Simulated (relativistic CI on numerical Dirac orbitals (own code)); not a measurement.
Level scheme of Rg⁶⁵⁺

These numbers are calculated, not measured: Dirac-Coulomb-Breit CI, KLI orbitals optimised for each configuration, model QED, unscaled Slater integrals (own radial code, finite nucleus).

Configuration list (outside the closed core [Ar] 3d10): 4s²4p⁶4d¹⁰, 4s²4p⁶4d⁹4f, 4s²4p⁵4d¹⁰4f, 4s4p⁶4d¹⁰4f, 4s²4p⁶4d⁹5s, 4s²4p⁶4d⁹5p, 4s²4p⁶4d⁹5d, 4s²4p⁵4d¹⁰5s, 4s²4p⁶4d⁹5f, 4s²4p⁵4d¹⁰5p, 4s²4p⁶4d⁹5g, 4s²4p⁶4d⁹6s, 4s²4p⁵4d¹⁰5d, 4s²4p⁶4d⁹6p, 4s4p⁶4d¹⁰5s, 4s²4p⁵4d¹⁰5f, 4s²4p⁶4d⁹6d, 4p⁶4d¹⁰4f², 4p⁶4d⁹4f³, 4p⁵4d¹⁰4f³, 4p⁶4d⁹4f²5s, 4p⁶4d⁹4f²5p, 4p⁶4d⁹4f²5d. Double excitations out of closed p, d and f shells are left out; levels of such configurations are missing from the list, as are those of other unlisted configurations, and high levels can miss mixing partners. These lack a partner that the ground configuration has and come out too high: 4s²4p⁵4d¹⁰5s, 4s²4p⁶4d⁹5f, 4s²4p⁵4d¹⁰5p, 4s²4p⁶4d⁹5g, 4s²4p⁶4d⁹6s.

```
No.  Configuration  Term  J   E (eV)    %         jj configuration (%)
  1     4s²4p⁶4d¹⁰    ¹S  0     0.00  100                 closed (100)
  2    4s²4p⁶4d⁹4f   ³P°  0   371.74  100          4d5/2^5 4f5/2 (100)
  3    4s²4p⁶4d⁹4f   ³P°  1   378.70   66           4d5/2^5 4f5/2 (97)
  4    4s²4p⁶4d⁹4f   ³H°  5   384.02   53          4d5/2^5 4f5/2 (100)
  5    4s²4p⁶4d⁹4f   ³D°  2   386.11   53           4d5/2^5 4f5/2 (99)
  6    4s²4p⁶4d⁹4f   ³F°  3   390.95   55           4d5/2^5 4f5/2 (99)
  7    4s²4p⁶4d⁹4f   ³G°  4   391.86   50          4d5/2^5 4f5/2 (100)
  8    4s²4p⁶4d⁹4f   ³H°  6   425.43  100          4d5/2^5 4f7/2 (100)
  9    4s²4p⁶4d⁹4f   ¹D°  2   427.60   51           4d5/2^5 4f7/2 (99)
 10    4s²4p⁶4d⁹4f   ³F°  4   434.83   66          4d5/2^5 4f7/2 (100)
 11    4s²4p⁶4d⁹4f   ³G°  5   437.89   82          4d5/2^5 4f7/2 (100)
 12    4s²4p⁶4d⁹4f   ³D°  3   439.11   48           4d5/2^5 4f7/2 (99)
 13    4s²4p⁶4d⁹4f   ³D°  1   458.36   50           4d5/2^5 4f7/2 (82)
 14    4s²4p⁶4d⁹4f   ³H°  4   525.00   83  4d3/2^3 4d5/2^6 4f5/2 (100)
 15    4s²4p⁶4d⁹4f   ³F°  2   529.28   52   4d3/2^3 4d5/2^6 4f5/2 (99)
 16    4s²4p⁶4d⁹4f   ³G°  3   538.44   69  4d3/2^3 4d5/2^6 4f5/2 (100)
 17    4s²4p⁶4d⁹4f   ³P°  2   566.98   47   4d3/2^3 4d5/2^6 4f7/2 (99)
 18    4s²4p⁶4d⁹4f   ³H°  5   572.64   46  4d3/2^3 4d5/2^6 4f7/2 (100)
 19    4s²4p⁶4d⁹4f   ³F°  3   578.10   41  4d3/2^3 4d5/2^6 4f7/2 (100)
 20    4s²4p⁶4d⁹4f   ¹P°  1   579.20   78   4d3/2^3 4d5/2^6 4f5/2 (85)
 21    4s²4p⁶4d⁹4f   ³G°  4   580.01   47  4d3/2^3 4d5/2^6 4f7/2 (100)
 22   4s²4p⁵4d¹⁰4f    ³D  1   878.56  100          4p3/2^3 4f5/2 (100)
 23   4s²4p⁵4d¹⁰4f    ³G  4   886.93   54          4p3/2^3 4f5/2 (100)
 24   4s²4p⁵4d¹⁰4f    ³D  2   888.54   53           4p3/2^3 4f5/2 (97)
 25   4s²4p⁵4d¹⁰4f    ³F  3   892.81   51          4p3/2^3 4f5/2 (100)
 26   4s²4p⁵4d¹⁰4f    ³G  5   928.00  100          4p3/2^3 4f7/2 (100)
 27   4s²4p⁵4d¹⁰4f    ¹F  3   933.93   44          4p3/2^3 4f7/2 (100)
 28   4s²4p⁵4d¹⁰4f    ³F  4   939.83   71          4p3/2^3 4f7/2 (100)
 29   4s²4p⁵4d¹⁰4f    ¹D  2   941.13   63           4p3/2^3 4f7/2 (97)
 30    4s²4p⁶4d⁹5s    ³D  3  1213.24  100             4d5/2^5 5s (100)
```

Energies count from the lowest computed level; ° marks odd parity. Filled j subshells are mostly left out of the jj labels.

The mean weight of the leading LS term, summed over parents, in these 30 levels is 66 %, and that of the leading jj configuration (from the same eigenvectors) 98 %, so jj coupling describes them better and the LS labels are nominal.

At this charge energies of transitions that change n are usually good to better than 1 %, and those within a shell (Δn = 0) to a few per cent.

LS names give the leading component of a level, which can be under half, so a name can repeat, a term be missing and a line seem to break the LS rules.

Timing: the run behind this took 8.1 s on one thread of Intel Xeon Platinum 8259CL (Skylake/Cascade Lake). The host was shared with other jobs, which can slow a run.
